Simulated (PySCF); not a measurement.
PySCF was given this input:
```python
from pyscf import gto, scf, dft, solvent

mol = gto.M(
    atom='''
C     2.290361   -0.007370   -0.374175
Si    0.558702   -0.671504   -0.006738
O    -0.021605   -1.758948   -1.063470
O     0.632502   -1.385841    1.437354
Se   -0.993089    1.051903   -0.000751
H     2.970347   -0.827354   -0.576008
H     2.677377    0.545651    0.474142
H     2.289903    0.654744   -1.234381
H    -0.267465   -1.501753   -1.947900
H    -0.090390   -1.920461    1.758506
H    -0.265904    1.888055    0.899476
''',
    basis='6-31g',
    charge=0,
    spin=0,
    verbose=3,
)

mf = dft.RKS(mol)
mf.xc = 'm062x'
mf = mf.PCM()
mf.with_solvent.method = 'IEF-PCM'
mf.with_solvent.eps = 7.4257
mf.with_solvent.lebedev_order = 11
mf.kernel()
mf.analyze()
```

Predict the nuclear repulsion energy from M062X/6-31G, IEF-PCM(tetrahydrofuran) (PySCF).

447.3090 Eh

What number of basis functions does M062X/6-31G, IEF-PCM(tetrahydrofuran) give?

79

Predict the total energy from M062X/6-31G, IEF-PCM(tetrahydrofuran).

-2882.7458 Eh

Give the HOMO-LUMO gap at the level M062X/6-31G, IEF-PCM(tetrahydrofuran).

9.79 eV

Give the HOMO energy at the level M062X/6-31G, IEF-PCM(tetrahydrofuran).

-8.17 eV
